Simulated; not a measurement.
All-electron atom: Mg3+ in [He] 2s2 2p5.

Method: Dirac Kohn-Sham, PBE, spin-unpolarised, spherical densities, finite nucleus; open shells fill j = l - 1/2 first; Fermi nuclear charge, rms radius 3.057 fm; computed with a radial shooting solver on a logarithmic mesh with Libxc functionals.

Energy parts (hartree):
part                      energy
total                 -196.45558
kinetic                196.81869
electron-nucleus      -455.08530
Hartree                 76.81021
exchange-correlation   -14.99919

Orbitals (lengths in bohr, moments of r in powers of bohr; r(90%) holds 90 % of the orbital's charge):
1s1/2: occ. 2; eigenvalue (hartree) -48.40227; r(90%) 0.233; <r> 0.1306; small-component weight 1.79e-03
2s1/2: occ. 2; eigenvalue (hartree) -4.74146; r(90%) 1.06; <r> 0.6714; small-component weight 2.48e-04
2p1/2: occ. 2; eigenvalue (hartree) -3.54315; r(90%) 1.08; <r> 0.6404; small-component weight 2.29e-04
2p3/2: occ. 3; eigenvalue (hartree) -3.53127; r(90%) 1.08; <r> 0.6423; small-component weight 2.28e-04

The highest occupied level is 2p3/2 at -96.091 eV. For comparison, the ionisation energy in NIST's Atomic Spectra Database is 109.27 eV (semi-empirical). In exact Kohn-Sham theory the highest level is minus the ionisation energy, but local and semilocal functionals leave it too shallow, through self-interaction and a potential that decays too fast; potentials with the right tail come closer. Summed over all electrons, <r^2> = 3.715 bohr^2, which gives a Langevin (diamagnetic) susceptibility term of -2.94 x 10^-6 cm^3/mol. The density falls to 0.001 e/bohr^3 at r = 2.04 bohr. The electron density at the nucleus is 1163 e/bohr^3.

Beside tabulated values, note that spin-unpolarised runs miss the spin-polarisation part of the exchange energy of open shells.

Cost: the run behind this took 0.05 s of wall time on one thread (processor not recorded).
